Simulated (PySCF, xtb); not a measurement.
B(H)3(HNMe2) cation (C2H10BN), SMILES B.N(C)C (of its parts, which are bonded in the computed structure), charge +1, multiplicity 2.

Geometry: B3LYP-D3(BJ)/def2-SVP. The multiplicity is an assumed one; no other spin state was optimised. The isomer is the one that the SMILES or the coordinates give; other isomers of the formula were not compared.

Computed with C-PCM-PBE0/def2-SVP (PySCF 2.14.0).

The values are the electrostatic part of the solvation free energy, E(continuum) − E(gas) at the gas-phase geometry, in a cavity of scaled van der Waals radii (PySCF's table); cavitation and dispersion terms are not included.

Computed values in water (ε = 78.36), dimethylsulfoxide (ε = 46.83), ethanol (ε = 24.85):
| solvent | ε | ΔG(elec) (kcal/mol) |
|---|---|---|
| water | 78.36 | -60.7 |
| dimethylsulfoxide | 46.83 | -60.1 |
| ethanol | 24.85 | -59.0 |

For comparison, GFN2-xTB/ALPB(water) (xtb, at the GFN2-xTB geometry, all terms of that model) gives -57.5 kcal/mol.
